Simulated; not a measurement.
PBE against PBE0 for TiO(OH)2, multiplicity 1. Each level is taken at its own relaxed geometries (where no basis is named, def2-TZVP; DFT functionals carry a dispersion term only where D3 is named).

The structure compared is the lowest at PBE0 among those that both levels reach and that pass the checks made (modes over 15 cm⁻¹, clear bonding, no singlet with degenerate open orbitals and, where defined, T1 under 0.022 for singlets or 0.03 for open shells and <S²> within 0.1 of the pure value). Its geometry at PBE0:

```xyz
6

Ti     0.1863     0.0000     0.1018
O      1.7786     0.0000     0.3036
O     -0.6606     1.6075    -0.0986
H     -0.3219     2.5036    -0.1041
O     -0.6606    -1.6075    -0.0986
H     -0.3219    -2.5036    -0.1041
```
Charge 0, spin multiplicity 1.

```csv
quantity,PBE,PBE0,PBE − PBE0
mean O–H bond (Å),0.970,0.958,+0.012
shortest O–Ti bond (Å),1.629,1.605,+0.024
longest O–Ti bond (Å),1.846,1.828,+0.018
highest mode (cm⁻¹),3757,3929,-172
harmonic zero-point energy (kcal/mol),17.85,18.46,-0.61
```

The ab initio and DFT runs are restricted. Only some starts were tried; other isomers or loose complexes may lie lower. Modes are matched by rank, not by symmetry. 

PBE0 is itself an approximate functional, so these are differences between two approximations. Differences are taken before rounding.
Like structures have the same bonds, angles within 12° and torsions within 30°; open shells and d-metal species must also agree within 0.045 Å and 12 % in the top mode, and such a diatomic may not be both longer by over 0.015 Å and stiffer by over 3 % at one level, to screen out the grossest mismatches of electronic state.
Bonds are judged by distance (1.2 times the sum of covalent radii, 1.32 for bridging hydrogen, 1.5 where pieces are held stiffly; atoms across a flat four-ring of two O, N, S or halogen bridges, and doubly bridged s-block atoms, are not joined).
